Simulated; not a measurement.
Basis-set extrapolation for CH₅FS₂Si (`C[SiH](F)SS`) (PBE0-D4/def2-TZVP geometry, frozen core). Multiplicity 1, RHF reference.

|  | def2-TZVPP | def2-QZVPP |
| --- | --- | --- |
| HF | -1224.422996 | -1224.461573 |
| MP2 correlation | -0.897791 | -0.975928 |
| CCSD(T) correlation | -0.990688 | not run |

Energies in hartree. Use E(X) = E(∞) + A·exp(−7.88·√X) for Hartree–Fock and E(X) = E(∞) + B·X^(−2.97) for correlation, with X = 3 and 4, and add CCSD(T) minus MP2 of the smaller set to the MP2 limit.

What is the CCSD(T) energy at the basis-set limit?

HF limit: -1224.461573 + (-0.038577) × 0.13774 = -1224.46689. MP2 limit: -0.975928 + (-0.078137) × 0.74074 = -1.03381. Higher-order term: -0.990688 − (-0.897791) = -0.09290. Total: -1225.59360 hartree, 472.4 kJ/mol below CCSD(T)/def2-TZVPP.

Wall times of runs on this molecule (10 atoms): PBE0-D4/def2-TZVPP single point, 3.2 s; PBE0-D4/def2-TZVP vibrational analysis, 2.1 min. They ran on 4 threads of AMD EPYC 7B13. The hosts were shared, and the program was a development build.
